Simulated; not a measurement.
Question: All-electron atom: neutral flerovium in [Rn] 5f14 6d10 7s2 7p2 (a chosen configuration; the ground configuration is not known). Method: scalar-relativistic Kohn-Sham, r2SCAN, spin-polarised, spherical densities, finite nucleus; open shells are filled with parallel spins first (spin-orbit coupling, left out, can overturn this in heavy ions); meta-GGA in the generalised Kohn-Sham scheme; Fermi nuclear charge, rms radius 6.1 fm (estimated from 0.836 A^(1/3) + 0.57 fm); computed with a radial shooting solver on a logarithmic mesh with Libxc functionals. Some entries of the table are withheld. Estimate them.

orbital,occ.,eigenvalue (eV),<r> (bohr)
1s up,1,-202026.6,0.009467
1s down,1,-202026.6,0.009467
2s down,1,-41550.81,0.03978
2s up,1,-41550.81,0.03978
2p up,3,-30792.38,0.04059
2p down,3,-30792.38,0.04059
3s up,1,-11208.34,0.1041
3s down,1,-11208.33,0.1041
3p up,3,-8340.554,0.1145
3p down,3,-8340.549,0.1145
3d up,5,-6661.229,0.1060
3d down,5,-6661.225,0.1060
4s up,1,-3242.274,0.2221
4s down,1,-3242.265,0.2221
4p up,3,-2313.885,0.2507
4p down,3,-2313.877,0.2507
4d up,5,-1672.911,0.2593
4d down,5,-1672.903,0.2593
4f up,7,-1087.786,0.2458
4f down,7,-1087.778,0.2458
5s up,1,-858.5605,0.4385
5s down,1,-858.5344,0.4385
5p up,3,-550.5574,0.5088
5p down,3,-550.5392,0.5088
5d up,5,-315.0131,0.5720
5d down,5,-314.9911,0.5719
6s up,1,-164.4352,0.8859
6s down,1,-164.3665,0.8862
5f up,7,-99.8115,0.6724
5f down,7,-99.7786,0.6724
6p up,3,-79.1584,1.109
6p down,3,-79.1575,1.109
6d up,5,(1),1.554
6d down,5,(2),1.532
7s up,1,-16.3184,2.205
7s down,1,-15.3332,2.130
7p up,2,-3.8591,(3)

Answer: 
(1) 6d up eigenvalue (eV): -17.6606
(2) 6d down eigenvalue (eV): -17.4800
(3) 7p up <r> (bohr): 3.502

Timing: the run behind this took 0.26 s (wall time) on one thread (processor not recorded).
